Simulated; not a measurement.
The numbers below are computed, except where a source is named.
Species: Po3+. Configuration: [Hg] 6p0.75 7p0.25 (fractional occupations, a model configuration). Code: a radial shooting solver on a logarithmic mesh with Libxc functionals. Model: Dirac Kohn-Sham, PBE, spin-unpolarised, spherical densities, finite nucleus; open shells fill j = l - 1/2 first; Fermi nuclear charge, rms radius 5.5628 fm.

Normalised radial functions P(r) = r R(r) (large component), r in bohr:

r           5p3/2
0.00297    0.0141
0.004838   0.0330
0.007819   0.0722
0.01264    0.1453
0.02042    0.2526
0.033      0.3331
0.05333    0.2143
0.08619   -0.2147
0.1404    -0.4444
0.2269     0.2596
0.3667     0.5999
0.5926    -0.6433
0.9577    -1.1818
1.548     -0.4462
2.501     -0.0430
4.075     -0.0006
6.585     0.0000
10.64     0.0000

5p3/2: eigenvalue -128.80 eV, 3 radial nodes at r = 0.0698, 0.199, 0.480 bohr, <r> = 0.946 bohr, 90 % of the charge inside 1.36 bohr.

The calculation behind this needed 0.24 s on one thread (processor not recorded).
